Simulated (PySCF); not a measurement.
Positional isomers: furan fluoro+boryl. Gas-phase values, no solvent. One relaxed conformer stands for each flexible species; it need not be the lowest. Strings in code marks are SMILES. All members: neutral, multiplicity 1. Level: PBE-D3(BJ)/def2-TZVP // B3LYP-D3(BJ)/def2-SVP (PySCF). Delta-SCF ions had no search for a lower state.  The removal energy is E(N − 1 electrons) − E(N electrons) at the parent's geometry; ε(HOMO) is measured against the vacuum level.

```csv
species,−ε(HOMO) (eV),vertical ionisation energy (Delta-SCF) (eV)
`Bc1coc(F)c1` (H–B–C–C torsion 0°),6.03,9.08
`Bc1ccoc1F` (H–B–C–C torsion 180°),6.08,9.11
`Bc1cocc1F` (H–B–C–C torsion 180°),6.13,9.21
`Bc1ccc(F)o1` (H–B–C–O torsion 180°),6.25,9.22
`Bc1cc(F)co1` (H–B–C–O torsion 0°),6.34,withheld
`Bc1occc1F` (H–B–C–O torsion 180°),6.41,9.40
```

**Question.** Fit vertical ionisation energy (Delta-SCF) = a + b·x to the 5 complete rows by least squares, with x = −ε(HOMO) in eV. Give a, b and the rms residual, and predict the withheld value.

**Answer.** Means of the 5 rows: x̄ = 6.18, ȳ = 9.204 eV. Σ(x − x̄)² = 0.0928 and Σ(x − x̄)(y − ȳ) = 0.0739, so b = 0.796 and a = ȳ − b·x̄ = 4.285 eV. The rms residual is 0.029 eV. At x = 6.34 the line gives 9.33 eV. The run for `Bc1cc(F)co1` (H–B–C–O torsion 0°) gave 9.32 eV, so the line is off by 0.01 eV, within twice the rms residual.

Codes: PySCF.
